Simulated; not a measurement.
A geometry optimisation was started from the structure below. BH3N (intended: SMILES B[NH]), every atom displaced at random, sigma 0.10 A.

```xyz
5

B     -0.3383    -0.0473     0.1920
N      0.7935    -0.2368    -0.0743
H     -1.4255    -0.8563     0.0252
H     -0.7100     1.2355    -0.0582
H      1.6803    -0.0950    -0.0847
```
Charge 0, spin multiplicity 2.

Level of theory: Hartree-Fock/def2-TZVP, unrestricted.

After 20 energy evaluations the energy has fallen by 46.7 kcal/mol and the intended bonds are there. The end point (Cs): minimum.

Final geometry:
```xyz
5

B     -0.4699     0.0814    -0.0032
N      0.8503    -0.1758    -0.3647
H     -1.2130    -0.8334     0.1837
H     -0.8585     1.2093     0.0248
H      1.6911    -0.2814     0.1593
```

Another start of this set ends 6.29 kcal/mol lower at this level ([BH]N; Cs). At the end point <S²> = 0.77. Bonds are judged by distance (1.2 times the sum of covalent radii, 1.32 for bridging hydrogen, 1.5 where pieces are held stiffly; atoms across a flat four-ring of two O, N, S or halogen bridges, and doubly bridged s-block atoms, are not joined).
